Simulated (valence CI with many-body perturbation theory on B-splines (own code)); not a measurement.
## Questions on Pa LXXVII

Level of theory: relativistic CI+MBPT: five valence electrons over a frozen Dirac-Fock core [Ne], radial functions for each j: 9 s, 9 p, 8 d, 6 f, 3 g, 1 h, with the one-electron correlation potential Σ1, the two-electron term Σ2, the three-electron term Σ3, Breit, model QED; selected CI, second order for the rest (own B-spline code, finite nucleus).

The last digits are not significant, and no measured levels were compared; by estimate large intervals hold to a few tenths of a per cent, small ones and those within an open d or f shell to about a per cent. Among the levels kept, up to 620 cm⁻¹ of a level comes from second order outside the variational space, and about a tenth of that is noise between levels of different J, which matters for small intervals.

Levels are named by their leading jj configuration (3d3/2^4 stands for four electrons in 3d with j = 3/2), which in mixed levels can hold well under half, so a name can repeat and another be missing.

Rates and lifetimes use the calculated energies. Strong lines usually hold to 10 to 20 %, long lifetimes can be off by a factor of two.

(1) What is the ground level?

(2) What is the ionisation energy?

(3) What are the static dipole polarisabilities of the lowest levels?

(4) How well does LS coupling describe the low levels?

(5) Among levels below 1880.3 eV, which E1 lines absorb most strongly from the ground level?

(6) Where does the other parity begin?

(7) Name the longest-lived excited levels whose lifetime is computed, and their main decay.

Answers

(1) (3s^2 3p1/2^2 3p3/2) J=3/2, composition 49 % 3s²3p³ ²P° + 27 % 3s²3p³ ²D° + 23 % 3s²3p³ ⁴S°, g = 1.322.

(2) 9949.4 eV; NIST lists 9950 ± 110 eV (theoretical).

(3) (3s^2 3p1/2^2 3p3/2) J=3/2 0.000900 (tensor 5.9e-05) bohr³, of which the core gives 1.69e-05.

(4) Among the lowest 20 levels the leading LS term, summed over configurations, holds 54 % on average. For single configurations the figures are 51 % in LS and 92 % in jj coupling. Terms mix most in the J = 3/2 level at 1265.0 eV, where the leading one holds 26 %.

(5) to (3s^2 3p1/2 3p3/2 3d3/2) J=3/2 at 0.9284 nm, f = 0.521; to (3s^2 3p1/2 3p3/2 3d3/2) J=5/2 at 0.9433 nm, f = 0.371; to (3s^2 3p1/2 3p3/2 3d3/2) J=1/2 at 0.9312 nm, f = 0.175.

(6) At (3s^2 3p1/2^2 3d3/2) J=3/2, 300.4 eV.

(7) (3s^2 3p1/2 3p3/2 3d5/2) J=9/2 at 1485.5 eV lives 3.71 ns, mostly by E2 to (3s^2 3p1/2^2 3d5/2) J=5/2.

Time and hardware: the run behind this took 2.9 min of wall time on one thread of Arm Neoverse V1. The host was shared with other jobs, which can slow a run.
